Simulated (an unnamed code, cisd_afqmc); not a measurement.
System: PbCl, charge 1, singlet. PbCl+ (SMILES [Cl][Pb+]).
B3LYP-D3(BJ)/def2-TZVP minimum from the unnamed code:
```xyz
2

Pb     0.0000     0.0000    -0.4075
Cl     0.0000     0.0000     1.9654
```
Charge +1, spin multiplicity 1.

Total energies in def2-TZVPP, 10 correlated electrons, 14 frozen orbitals. UHF or UKS for unpaired electrons; spin-orbit terms are left out. Cores are frozen in correlated methods (noble-gas shells, and filled d and f shells in the p block). Past Kr the def2 sets carry scalar-relativistic core potentials. The Monte Carlo rows (phaseless AFQMC, CISD trial, step 0.005/hartree) carry one-sigma bars that omit the constraint's bias. Outlying blocks are dropped, and bars are widened where a walk drifts. Over all cases where full CI ran beside it in this data, AFQMC minus full CI had a median of +0.1 mEh and passed +0.4 mEh in a tenth of the cases. Spin-orbit terms, left out, reach several kcal/mol for Br and I, and more for heavier atoms. The spin of ClPb+ ([Cl][Pb+], singlet) was assumed, and the state is the lowest solution found for it.

The bar of a AFQMC/CISD walk is widened from 0.40 to 0.52 mEh, since its error had not levelled off in the blocking analysis, or few joins of blocks were possible.

```json
[
 {"method": "HF", "program": "unnamed code", "energy (Eh)": "-651.16149", "minus CCSDT(Q) (mEh)": "271.77"},
 {"method": "MP2", "program": "unnamed code", "energy (Eh)": "-651.39918", "minus CCSDT(Q) (mEh)": "34.08"},
 {"method": "CCSD", "program": "unnamed code", "energy (Eh)": "-651.41992", "minus CCSDT(Q) (mEh)": "13.34"},
 {"method": "CCSD(T)", "program": "unnamed code", "energy (Eh)": "-651.43178", "minus CCSDT(Q) (mEh)": "1.48"},
 {"method": "CCSDT(Q)", "program": "unnamed code", "energy (Eh)": "-651.43326", "minus CCSDT(Q) (mEh)": "0.00"},
 {"method": "AFQMC/CISD", "program": "cisd_afqmc", "energy (Eh)": "-651.4336 ± 0.0006", "minus CCSDT(Q) (mEh)": "-0.4 ± 0.6"}
]
```

Rough core times of the unnamed code's runs on a shared machine: CCSD(T) under 20 s, CCSDT(Q) 2 min.
